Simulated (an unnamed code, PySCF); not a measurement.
Gas-phase reaction (SMILES): CO[Si](N)(N)OC + 6 [H][H] (H2) → 2 C (CH4) + 2 N (NH3) + 2 O (H2O) + [SiH4] (SiH4); energy of full hydrogenation.

Structures are relaxed separately at B3LYP-D3(BJ)/def2-TZVP in the unnamed code, one conformer each, not searched for the lowest. Correlated levels leave the core frozen unless marked. No spin-orbit coupling. Non-relativistic. Basis-set limits of correlation are two-point, X^-3; Hartree-Fock from the larger set. [CCSD(T)-MP2]/basis is that difference in the basis named. Thermal terms are rigid-rotor harmonic-oscillator values from B3LYP-D3(BJ) frequencies (unnamed code or PySCF) at 298.15 K and 1 atm. 1 Eh = 627.5095 kcal/mol.

| species | E, RI-MP2/CBS(cc-pV(T+d)Z,cc-pV(Q+d)Z)+[CCSD(T)-MP2]/cc-pV(D+d)Z (unnamed code) (Eh) | E, PBE-D3(BJ)/def2-TZVPD (unnamed code + dftd3) (Eh) | H - E (Eh) | G - E (Eh) |
|---|---|---|---|---|
| CO[Si](N)(N)OC | -631.09874 | -631.43861 | 0.15018 | 0.10126 |
| [H][H] (H2) | -1.17591 | -1.16598 | 0.01336 | -0.00144 |
| C (CH4) | -40.46197 | -40.46420 | 0.04840 | 0.02728 |
| N (NH3) | -56.50651 | -56.51114 | 0.03799 | 0.01614 |
| O (H2O) | -76.37565 | -76.38147 | 0.02495 | 0.00353 |
| [SiH4] (SiH4) | -291.46103 | -291.72290 | 0.03520 | 0.01198 |

Task: Work out ΔE and ΔH, ΔG, ΔS and the equilibrium constant at 298.15 K at the first level, then ΔH at the second.

Result: 
1. ΔE = [2×(-40.46197) + 2×(-56.50651) + 2×(-76.37565) + (-291.46103)] - [(-631.09874) + 6×(-1.17591)] = 0.00491 Eh = 3.1 kcal/mol at RI-MP2/CBS(cc-pV(T+d)Z,cc-pV(Q+d)Z)+[CCSD(T)-MP2]/cc-pV(D+d)Z.
2. The terms H - E add up to 0.02754 Eh, so ΔH = (0.00491 + (0.02754))×627.5095 = 20.4 kcal/mol.
3. The terms G - E add up to 0.01326 Eh, so ΔG = 11.4 kcal/mol, and ΔS = (0.02754 - (0.01326))×627509.5/298.15 = 30.1 cal/(mol K).
4. log10 K = -ΔG/(RT ln 10) = -8.4, with RT ln 10 = 1.3642 kcal/mol.
5. With ΔH and ΔS taken as constant, ΔG changes sign near ΔH/ΔS = 680 K, a rough figure that leaves out heat capacities.
6. At PBE-D3(BJ)/def2-TZVPD the same steps give ΔE = -1.3 and ΔH = 16.0 kcal/mol, a shift of -4.4 from the first level.
7. These values are not checked against measurement here, since the tables used lack a sound gas-phase enthalpy of formation for at least one species.
